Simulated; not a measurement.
**Energy on a grid of two coordinates**

CH₄BBrO (SMILES COBBr), closed shell, PBE0-D4/def2-TZVP minimum:

C1  (0.353, 1.072, 0.178)
O2  (0.235, -0.081, -0.639)
B3  (-0.363, -1.189, -0.209)
Br4  (-0.463, -2.687, -1.403)
H5  (-0.149, 1.902, -0.319)
H6  (-0.093, 0.909, 1.163)
H7  (1.411, 1.311, 0.290)
H8  (-0.838, -1.294, 0.882)
(Å)

Rows set the bond length B3–Br4 (Å; 1.919 at the minimum), columns the angle H6–C1–H7 (°; 109.6), set in this order; the parts move rigidly, in a bend the first-named atom's side turns in the plane, and in a torsion the whole end group turns. CCSD(T) energies count from the value at that structure, in kJ/mol. Program: an electronic-structure code. Basis: def2-TZVPP. Cores are frozen in the correlated methods. Filled d shells of the heavier atoms are correlated. The def2 sets are not built for correlating such inner shells, so the correlated values are less sure here.

```csv
B3–Br4 \ H6–C1–H7,91.6,100.6,109.6,118.6,127.6
1.689,99.7,78.7,71.5,78.5,99.7
1.853,33.1,12.0,4.8,11.7,33.0
2.094,49.2,28.1,?,27.7,49.0
2.375,?,?,99.8,106.7,127.9
2.687,226.0,204.8,197.4,204.3,?
```

(1) Fill in the withheld cells. (Judge from chemistry; the value comes from the calculation.)

The T1 diagnostic stays at or below 0.015.

Answers

(1) Computed: (2.094, 109.6): 20.9; (2.375, 91.6): 128.3; (2.375, 100.6): 107.1; (2.687, 127.6): 225.4 kJ/mol. These count from the CCSD(T) energy at the PBE0-D4 minimum.

The same grid for a cheaper method: r2SCAN-D4 − CCSD(T), both counted from the minimum, in kJ/mol:
| B3–Br4 \ H6–C1–H7 | 91.6 | 100.6 | 109.6 | 118.6 | 127.6 |
| --- | --- | --- | --- | --- | --- |
| 1.689 | -2.6 | -2.1 | -1.8 | -1.8 | -2.2 |
| 1.853 | -0.8 | -0.2 | 0.0 | 0.0 | -0.3 |
| 2.094 | -2.4 | -1.9 | -1.6 | -1.6 | -1.9 |
| 2.375 | -6.9 | -6.4 | -6.1 | -6.1 | -6.4 |
| 2.687 | -11.6 | -11.0 | -10.7 | -10.7 | -11.0 |

For scale, one of the runs: CCSD(T)/def2-TZVPP, 197 basis functions (an equivalent command: `dft run in.yaml --threads 4`). Hardware: 4 CPU threads, shared host. Wall time 57 s; peak host memory 2.6 GiB.
